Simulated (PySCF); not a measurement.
The aim was a calculation of HClGeO, singlet, geometry from GFN2-xTB with HF/def2-SVP, IEF-PCM(water) (PySCF).

Here is a job for PySCF.
```python
from pyscf import gto, scf, solvent

mol = gto.M(
    atom='''
Ge    0.02009740   -0.30254719    0.58220443
Cl    0.36825682    1.33830141   -0.76305111
O    -0.73002257   -1.35422463   -0.64464306
H    -1.06330205   -2.23581677   -0.50152847
''',
    basis='def2-svp',
    verbose=4,
)

mf = scf.RHF(mol)
mf.PCM()
mf.kernel()
```

The log (banner, timings and long lists left out):

```
PySCF version 2.14.0

[INPUT] verbose = 4
[INPUT] num. atoms = 4
[INPUT] num. electrons = 58
[INPUT] charge = 0
[INPUT] spin (= nelec alpha-beta = 2S) = 0
[INPUT] symmetry False subgroup None
[INPUT] Mole.unit = angstrom
[INPUT] Symbol           X                Y                Z      unit          X                Y                Z       unit  Magmom
[INPUT]  1 Ge     0.020097400000  -0.302547190000   0.582204430000 AA    0.037978581816  -0.571731328857   1.100206921209 Bohr   0.0
[INPUT]  2 Cl     0.368256820000   1.338301410000  -0.763051110000 AA    0.695904533303   2.529023137019  -1.441957616945 Bohr   0.0
[INPUT]  3 O     -0.730022570000  -1.354224630000  -0.644643060000 AA   -1.379542722051  -2.559113661840  -1.218198831502 Bohr   0.0
[INPUT]  4 H     -1.063302050000  -2.235816770000  -0.501528470000 AA   -2.009349662189  -4.225081360010  -0.947751451972 Bohr   0.0

nuclear repulsion = 248.288178224632
number of shells = 29
number of NR pGTOs = 141
number of NR cGTOs = 69
basis = def2-svp
ecp = {}

******** <class 'pyscf.scf.hf.RHF'> ********
method = RHF
initial guess = minao
damping factor = 0
level_shift factor = 0
DIIS = <class 'pyscf.scf.diis.CDIIS'>
diis_start_cycle = 1
diis_space = 8
diis_damp = 0
SCF conv_tol = 1e-09
SCF conv_tol_grad = None
SCF max_cycles = 50
direct_scf = True
direct_scf_tol = 1e-13
Set gradient conv threshold to 3.16228e-05
Initial guess from minao.
init E= -2609.21224423709
  HOMO = -0.278598954862427  LUMO = -0.0211897748074166  gap/eV = 7.00446
cycle= 1 E= -2609.82149355514  delta_E= -0.609  |g|= 0.582  |ddm|= 1.95
  HOMO = -0.359826364289688  LUMO = 0.0104123281123156  gap/eV = 10.07471
cycle= 2 E= -2609.87182541179  delta_E= -0.0503  |g|= 0.405  |ddm|= 0.813
  HOMO = -0.374296601464289  LUMO = 0.0278982289812086  gap/eV = 10.94428
cycle= 3 E= -2609.90279485232  delta_E= -0.031  |g|= 0.0431  |ddm|= 0.292
  HOMO = -0.371036472512433  LUMO = 0.0353462178070991  gap/eV = 11.05824
cycle= 4 E= -2609.90355192908  delta_E= -0.000757  |g|= 0.0145  |ddm|= 0.0877
  HOMO = -0.371513431799976  LUMO = 0.0347331580401677  gap/eV = 11.05453
cycle= 5 E= -2609.90367908057  delta_E= -0.000127  |g|= 0.00435  |ddm|= 0.0379
  HOMO = -0.371359694556756  LUMO = 0.0348410797906116  gap/eV = 11.05329
cycle= 6 E= -2609.90369435474  delta_E= -1.53e-05  |g|= 0.00169  |ddm|= 0.015
  HOMO = -0.371393119132916  LUMO = 0.0347330431366446  gap/eV = 11.05126
cycle= 7 E= -2609.9036963192  delta_E= -1.96e-06  |g|= 0.000526  |ddm|= 0.00486
  HOMO = -0.371331840639257  LUMO = 0.0347548324872946  gap/eV = 11.05018
cycle= 8 E= -2609.90369650204  delta_E= -1.83e-07  |g|= 0.000117  |ddm|= 0.00142
  HOMO = -0.371311668858517  LUMO = 0.0347671020842037  gap/eV = 11.04997
cycle= 9 E= -2609.9036965152  delta_E= -1.32e-08  |g|= 2.82e-05  |ddm|= 0.000316
  HOMO = -0.371308724107531  LUMO = 0.0347654706635225  gap/eV = 11.04984
cycle= 10 E= -2609.90369651592  delta_E= -7.15e-10  |g|= 6.53e-06  |ddm|= 6.94e-05
  HOMO = -0.371309075004668  LUMO = 0.0347648146181481  gap/eV = 11.04983
Extra cycle  E= -2609.90369651592  delta_E= 4.55e-13  |g|= 3.01e-06  |ddm|= 1.03e-05
converged SCF energy = -2609.90369651592
```

Q: Find the mistake and give the fix.

A: mf.PCM() returns a new object, which wasn't kept. The run ends without an error, but with the wrong result: -2609.90370 Eh against -2609.91458 Eh for the correct input (6.83 kcal/mol). Mend: mf = mf.PCM().
```diff
 mf = scf.RHF(mol)
-mf.PCM()
+mf = mf.PCM()
+mf.with_solvent.method = 'IEF-PCM'
+mf.with_solvent.eps = 78.3553
 mf.kernel()
```
